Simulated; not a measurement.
Rf5+, 99 electrons, occupied as [Rn] 5f13 (the NIST ground configuration). All-electron calculation, Dirac Kohn-Sham, B86b exchange with PBE correlation, spin-unpolarised, spherical densities, finite nucleus; open shells fill j = l - 1/2 first; Fermi nuclear charge, rms radius 5.95 fm (estimated from 0.836 A^(1/3) + 0.57 fm). Program: a radial shooting solver on a logarithmic mesh with Libxc functionals.

Spin-orbit splittings of the eigenvalues, e(l+1/2) - e(l-1/2), with zeta = 2 splitting/(2l+1) and mean radii in bohr:

\begin{tabular}{lrrrrr}
shell & occ. & splitting (eV) & zeta (eV) & <r> j=l-1/2 & <r> j=l+1/2 \\ \hline
2p & 6 & 7193 & 4795 & 0.03662 & 0.04863 \\
3p & 6 & 1709 & 1140 & 0.1130 & 0.1344 \\
3d & 10 & 317.5 & 127.0 & 0.1151 & 0.1211 \\
4p & 6 & 472.1 & 314.7 & 0.2575 & 0.2976 \\
4d & 10 & 81.69 & 32.68 & 0.2903 & 0.3015 \\
4f & 14 & 23.21 & 6.632 & 0.2826 & 0.2879 \\
5p & 6 & 126.6 & 84.41 & 0.5388 & 0.6216 \\
5d & 10 & 18.56 & 7.425 & 0.6715 & 0.6986 \\
5f & 13 & 3.145 & 0.8987 & 0.8965 & 0.9197 \\
6p & 6 & 22.54 & 15.03 & 1.224 & 1.447 \\
\end{tabular}

The calculation behind this needed 0.25 s (wall time) on one thread (processor not recorded).
